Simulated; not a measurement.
Geometry (Å), basis def2-QZVPP:
```xyz
2

Ti     0.00000     0.00000    -0.42998
O      0.00000     0.00000     1.18245
```

Output of a run of the program:

```
WARN dft: RAYON_NUM_THREADS=1 ignored (pool sized by the plan → 1); use --threads N
Functional definition: PBE0
integrals: 0.05 GiB planned
725 factors; their error is unknown
mean field: 0.64 GiB planned
mean field evaluation 1: about -25145.6645 eV, gradient 5.1e1 eV
mean field evaluation 2: about -24984.2522 eV, gradient 1.7e2 eV
mean field evaluation 4: about -25154.6459 eV, gradient 1.2e1 eV
mean field evaluation 8: about -25155.2707 eV, gradient 1.1e-1 eV
mean field evaluation 16: about -25155.3142 eV, gradient 3.5e-4 eV
mean field -25155.31418957 eV, -924.4407455822 hartree, gradient 5.9e-5 eV, S^2 2.016750; 2 other end points of the search recorded, 0 dependent functions left out
reference -25155.31422419 eV, -924.4407468547 hartree; 16, 14 occupied and 134, 136 virtual orbitals, 725 factors
Total energy: -25155.31422419 eV, -924.4407468547 hartree
```

Task: Write an input that produces this run.

Result: One answer among several that fit: 
```yaml
crystal:
  periodic: [false, false, false]
  atoms:
    - {symbol: Ti, position_ang: [-0.00000000, -0.00000000, -0.42998028]}
    - {symbol: O, position_ang: [0.00000000, 0.00000000, 1.18244578]}
basis:
  gaussian:
    orbitals: def2-QZVPP.json
hamiltonian:
  xc: {name: PBE0}
magnetization: {spin_polarized: true, initial_magnetization: 2}
``` A basis named .json is the Basis Set Exchange file of that set.

Keys are those of the program.
